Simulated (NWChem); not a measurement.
```json
[
 {"": "A", "SMILES": "O=CC[SiH2]Cl", "formula": "C2H5ClOSi", "geometry optimised at": "PBE0/def2-SVP"},
 {"": "B", "SMILES": "C#C[SiH2]O", "formula": "C2H4OSi", "geometry optimised at": "PBE-D3(BJ)/def2-SVP"},
 {"": "C", "SMILES": "F[SiH2]C(=C)F", "formula": "C2H4F2Si", "geometry optimised at": "PBE-D3(BJ)/def2-SVP"},
 {"": "D", "SMILES": "CC(F)(F)C=O", "formula": "C3H4F2O", "geometry optimised at": "PBE-D3(BJ)/def2-SVP"}
]
```

Q: Rank by dipole moment, lowest first, as NWChem gives it at LDA (Slater exchange, VWN5)/def2-SVP. Flexible species stand in one conformer each, which need not be the lowest.

A: C (0.18 D), D (0.85 D), B (1.70 D), A (2.27 D)
